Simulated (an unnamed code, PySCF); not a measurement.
Stretching the Al1–H2 bond in AlH6N (SMILES N.[AlH3]) (multiplicity 1 held, fragments rigid). Energies count from the point at 1.597 Å.
Geometry at that point (charge 0, multiplicity 1):
```xyz
8

Al    -0.6463    -0.1085     0.4767
H      0.0671    -0.8154     1.7178
H     -1.0928     1.4142     0.6527
H     -1.5252    -1.0271    -0.4891
N      1.0080     0.1692    -0.7435
H      0.7469     0.6228    -1.6143
H      1.4448    -0.7187    -0.9734
H      1.7049     0.7502    -0.2863
```

U- levels take the lowest unrestricted solution at each point, which mixes spins at long bonds. Active spaces are followed from a long bond inwards. Curves can end on different states.

Cores are frozen in the correlated methods. Rows in 6-31G* carry no dispersion term and start afresh at each structure (6-31G* with six Cartesian d functions). MP2/6-31G* freezes PySCF's default core.

Run with the unnamed code with Gaussian orbitals; PySCF for 6-31G* rows. Each number belongs to the level named beside it.

Task: Give the energy at R = 5.109 Å at the level FIC-NEVPT4(SD) on CASSCF(2,2)/cc-pV(T+d)Z.

Result: 3.90 eV

Task: Estimate the energy at R = 5.109 Å that R-MP2/6-31G* returns for this input.

Result: 5.10 eV

Task: What is the computed energy at R = 5.109 Å (U-SCS-MP2/cc-pV(T+d)Z)?

Result: 3.94 eV

Doubts at one or more of the structures used: a restricted determinant that unrestricted orbitals would lower (R-MP2/6-31G*); a spin-contaminated determinant (U-SCS-MP2/cc-pV(T+d)Z).
